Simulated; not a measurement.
**Reading a saddle point**

A first-order saddle point of AlBHCl$_{5}$, singlet, PBE0-D4/def2-TZVP, with one imaginary mode of 135i cm⁻¹:

| atom | x (Å) | y (Å) | z (Å) |
| --- | --- | --- | --- |
| Al1 | -0.7644 | 0.7116 | -0.9367 |
| H2 | 0.7250 | 0.1841 | -1.0437 |
| Cl3 | -2.2756 | -0.3610 | -1.9057 |
| Cl4 | -1.0766 | 2.7341 | -0.5048 |
| B5 | 0.8888 | -0.7978 | 1.0196 |
| Cl6 | -0.8172 | -0.3152 | 1.3725 |
| Cl7 | 2.1513 | 0.2323 | 1.5838 |
| Cl8 | 1.1687 | -2.3880 | 0.4151 |

Computed with an electronic-structure code (basis: def2-TZVPP and def2-QZVPP); correlated methods freeze the cores. Extrapolation: Hartree–Fock as exp(−7.88 √X), correlation as X^−2.97.

Which contacts change along the imaginary mode, and what lies on either side? (Judge from chemistry; the calculation decides.)

The calculation gives: The step is BCl₃ ([Cl][B]([Cl])[Cl]) + AlHCl₂ ([Cl][AlH][Cl]) → AlCl₃ ([Cl][Al]([Cl])[Cl]) + BHCl₂ ([Cl][BH][Cl]) (still joined by a long Al–H, B–Cl bond), with the molecules in contact on both sides. Shortening one way: Al1–Cl6, H2–B5; lengthening the same way: Al1–H2, B5–Cl6.
```
   pair  one side (Å)  saddle (Å)  other side (Å)
Al1–Cl6          2.63        2.53            2.18
  H2–B5          3.80        2.29            1.27
 Al1–H2          1.57        1.58            1.78
 B5–Cl6          1.77        1.81            2.11
```

Which side is lower, and how far does the saddle lie above each? (Judge from chemistry; the value comes from the calculation.)

The calculation gives: The side with Al1–Cl6, H2–B5 short is lower by 0.627 eV; the saddle lies 0.718 eV above it and 0.091 eV above the other (CCSD(T) at an estimated basis limit (MP2 extrapolated from triple and quadruple zeta, plus CCSD(T) − MP2 in triple zeta); electronic energies).

The T1 diagnostic stays at or below 0.011.

Ligand swaps between two centres remove the fluorinated layer in thermal atomic layer etching, and scramble precursors in the gas phase.

Labels in which every atom is bracketed show which atoms are joined, not bond orders.

For scale, one of the runs: CCSD(T)/def2-TZVPP, 297 basis functions, launched by `dft run in.yaml --threads 4 --pin off --events-out ev --progress --plain --max-ram 46080MiB --backend cuda --devices 0, --max-vram 37GiB`. The run took 6 s on 4 CPU threads of an AMD EPYC 7R13 and a share of one NVIDIA H100 (shared host), with 0.87 GiB of host memory at its peak.
